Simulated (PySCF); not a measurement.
Run record: core-ionisation job, `C[Si](C)(C)[O][GaH2]`.

Computed with delta-SCF UKS SCAN, pcX-2 on the ionised atom, pcseg-1 elsewhere, spin-free X2C (PySCF 2.14.0). Geometry: PBE0-D3(BJ)/def2-SVP. A driver script takes a list of jobs; this job's settings line and coordinates (Å) are shown.

Input:
```
{"job": {"kind": "xps"}, "charge": 0, "multiplicity": 1}
C     -0.949792     0.352547    -1.508430
Si    -0.235724    -0.158501     0.151137
C     -1.427607     0.285498     1.531849
C      0.099217    -2.005308     0.161723
O      1.188294     0.653602     0.392852
Ga     2.660900     1.604432     0.622229
H     -1.898159    -0.171459    -1.709868
H     -0.252886     0.113947    -2.327369
H     -1.149247     1.435387    -1.536083
H     -1.011347     0.012589     2.514494
H     -1.634263     1.367319     1.539616
H     -2.387800    -0.242308     1.414239
H     -0.830094    -2.580436     0.019831
H      0.796236    -2.283871    -0.644296
H      0.547495    -2.317586     1.118124
H      2.468054     3.152768     0.734611
H      3.991588     0.785583     0.688109
```

Output:
```
ground state, core basis on atom 0 (C), 187 functions
  cycle   1  E = -2425.73425572  |g| = 1.00e+00
  cycle   2  E = -2424.40209836  |g| = 2.48e+00
  cycle   3  E = -2425.90360857  |g| = 4.85e-01
  cycle   4  E = -2425.96068571  |g| = 1.03e-01
  cycle   5  E = -2425.96318864  |g| = 3.83e-02
  cycle   6  E = -2425.96364048  |g| = 8.47e-03
  cycle   7  E = -2425.96366498  |g| = 1.88e-03
  cycle   8  E = -2425.96366408  |g| = 1.06e-03
  cycle   9  E = -2425.96366253  |g| = 8.66e-05
  E(ground) = -2426.26205808 Eh
hole in C 1s of atom 0
  cycle   1  E = -2414.74875003  |g| = 1.50e+00
  cycle   2  E = -2414.21707140  |g| = 1.71e+00
  cycle   3  E = -2415.27756914  |g| = 3.16e-01
  cycle   4  E = -2415.30344719  |g| = 1.87e-01
  cycle   5  E = -2415.31608150  |g| = 6.61e-02
  cycle   6  E = -2415.31755097  |g| = 2.08e-02
  cycle   7  E = -2415.31775575  |g| = 5.48e-03
  cycle   8  E = -2415.31777549  |g| = 1.63e-03
  cycle   9  E = -2415.31777669  |g| = 7.16e-04
  cycle  10  E = -2415.31777560  |g| = 2.89e-04
  E(ion) = -2415.61564689 Eh   <S^2> = 0.7669   hole on atom = 1.000   binding energy = 289.704 eV
ground state, core basis on atom 1 (Si), 198 functions
  cycle   1  E = -2426.06907880  |g| = 2.90e-01
  cycle   2  E = -2426.06907843  |g| = 5.17e-02
  cycle   3  E = -2426.06898437  |g| = 4.63e-02
  cycle   4  E = -2426.06941654  |g| = 1.43e-02
  cycle   5  E = -2426.06945753  |g| = 4.12e-03
  cycle   6  E = -2426.06946228  |g| = 3.75e-04
  E(ground) = -2426.32619291 Eh
hole in Si 1s of atom 1
  cycle   1  E = -2357.15330555  |g| = 4.35e+00
  cycle   2  E = -2357.16533532  |g| = 2.21e+00
  cycle   3  E = -2357.80126729  |g| = 8.40e-01
  cycle   4  E = -2358.18781332  |g| = 2.41e-01
  cycle   5  E = -2358.21188968  |g| = 9.57e-02
  cycle   6  E = -2358.21438378  |g| = 5.59e-02
  cycle   7  E = -2358.21561645  |g| = 4.22e-03
  cycle   8  E = -2358.21562212  |g| = 2.00e-03
  cycle   9  E = -2358.21562607  |g| = 2.87e-04
  E(ion) = -2358.48118724 Eh   <S^2> = 0.7519   hole on atom = 1.000   binding energy = 1846.157 eV
hole in Si 2p of atom 1
  cycle   1  E = -2421.81524410  |g| = 1.25e+00
  cycle   2  E = -2421.60194882  |g| = 1.20e+00
  cycle   3  E = -2422.10043598  |g| = 2.88e-01
  cycle   4  E = -2422.14365204  |g| = 9.24e-02
  cycle   5  E = -2422.14442034  |g| = 7.73e-02
  cycle   6  E = -2422.14695017  |g| = 7.15e-03
  cycle   7  E = -2422.14696654  |g| = 3.85e-03
  cycle   8  E = -2422.14697447  |g| = 5.72e-04
  cycle   9  E = -2422.14697276  |g| = 2.23e-04
  E(ion) = -2422.41560576 Eh   <S^2> = 0.7511   hole on atom = 1.003   binding energy = 106.412 eV
  2p3/2 = 106.158 eV   2p1/2 = 106.784 eV
ground state, core basis on atom 4 (O), 187 functions
  cycle   1  E = -2425.99715783  |g| = 1.25e-01
  cycle   2  E = -2425.99046648  |g| = 2.07e-01
  cycle   3  E = -2425.99811830  |g| = 4.90e-02
  cycle   4  E = -2425.99854100  |g| = 5.75e-03
  cycle   5  E = -2425.99855447  |g| = 7.09e-04
  cycle   6  E = -2425.99855237  |g| = 2.27e-04
  E(ground) = -2426.29320951 Eh
hole in O 1s of atom 4
  cycle   1  E = -2405.42942320  |g| = 2.24e+00
  cycle   2  E = -2404.92546010  |g| = 2.24e+00
  cycle   3  E = -2406.23044611  |g| = 3.94e-01
  cycle   4  E = -2406.27163505  |g| = 1.30e-01
  cycle   5  E = -2406.28015365  |g| = 4.12e-02
  cycle   6  E = -2406.28103825  |g| = 7.54e-03
  cycle   7  E = -2406.28106551  |g| = 2.41e-03
  cycle   8  E = -2406.28107054  |g| = 8.90e-04
  cycle   9  E = -2406.28106914  |g| = 3.29e-04
  E(ion) = -2406.57711121 Eh   <S^2> = 0.7631   hole on atom = 1.000   binding energy = 536.502 eV
```

Cycles run on a coarse grid; E(ground) and E(ion) are re-evaluated on a finer one, so they differ from the last cycle. For a 2p shell the printed binding energy is that of one 2p hole without spin–orbit coupling; the 2p3/2 and 2p1/2 values follow from a further step that adds the ground-state splitting of the three 2p orbitals and a mean-field spin–orbit operator, and the shell mean corrects the one hole to the average of the three. The program numbers atoms from 0.

How does the 1s binding energy of O5 follow from the two total energies?

E(ion) − E(ground) = -2406.57711121 − (-2426.29320951) = 19.716098 Eh, times 27.211386 eV gives 536.50 eV.

Summary of the converged run: C1s of C1 289.70 eV; Si1s of Si2 1846.16 eV; Si2p of Si2 106.37 eV (mean of the 2p shell); O1s of O5 536.50 eV; one atom stands for each set of equivalent ones.

Geometry: PBE0-D3(BJ)/def2-SVP; no solvent, vibrations or thermal averaging.

The run took 2.0 min on x86-64 server, one thread (shared host).
Labels such as C1 count atoms from 1, the log's own numbers from 0.
